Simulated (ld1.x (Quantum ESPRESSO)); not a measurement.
**Building the PAW potential for Cd (Z = 48) (PBE, scalar-relativistic).**

ld1.x (Quantum ESPRESSO) 7.5 input, shortened:

```
&input
   title='Cd', zed=48., rel=1, dft='PBE', iswitch=3,
   config='[Kr] 4d10 5s2 5p0'
 /
 &inputp
   pseudotype=3, lpaw=.true., tm=.true., lloc=-1, rcloc=2.50,
   nlcc=.false.,
   which_augfun='PSQ', rmatch_augfun_nc=.true.
 /
6
5S  1  0   2.00   0.00  1.90  2.30  0.0
5S  1  0   0.00   1.80  1.90  2.30  0.0
5P  2  1   0.00   0.00  2.05  2.80  0.0
5P  2  1   0.00   0.30  2.05  2.80  0.0
4D  3  2  10.00   0.00  1.40  1.90  0.0
4D  3  2   0.00   1.15  1.40  1.90  0.0
 &test
   configts(1)='4d10 5s2 5p0'
 /
```

All-electron outer shells of the reference configuration (PBE, scalar-relativistic, ld1.x):

```
shell  level (eV)  outermost node (bohr)  outermost maximum (bohr)
   4s     -105.92                   0.43                      0.79
   4p      -66.97                   0.43                      0.84
   4d      -11.73                   0.42                      0.98
   5s       -5.66                   1.07                      2.35
   5p       -1.18                   1.20                      3.33
```

**Question.** Does this generation succeed?

**Answer.** No. ld1.x (Quantum ESPRESSO) 7.5 stopped with "new_paw_hamiltonian: negative rho": the spherical valence density built from the smooth waves and the augmentation charge turned negative at some radius.

Cost: the calculation behind this lasted 0.15 s of wall time on one thread (processor not recorded).
